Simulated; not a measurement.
The gradient vanishes at this geometry of CH7ClSi2 (point group C1).

```xyz
11

C     -1.6121    -0.6677     0.1018
Si    -0.3659     0.5505    -0.6187
Si     1.7387     0.3435     0.4098
Cl     2.3948    -1.6289     0.2226
H     -1.7797    -0.4731     1.1703
H     -2.5768    -0.5839    -0.4186
H     -1.2491    -1.6992    -0.0070
H     -0.8279     1.9656    -0.4281
H     -0.1858     0.3219    -2.0887
H      1.6890     0.6497     1.8742
H      2.7746     1.2214    -0.2177
```
Charge 0, spin multiplicity 1.

### Question
A frequency calculation with PBE/def2-TZVP, restricted follows. What does it show?

### Answer
Minimum. Modes (cm⁻¹): 47, 90, 148, 174, 375, 395, 469, 518, 594, 641, 671, 711, 776, 852, 863, 895, 910, 1233, 1408, 1410, 2135, 2149, 2151, 2163, 2979, 3061, 3064.
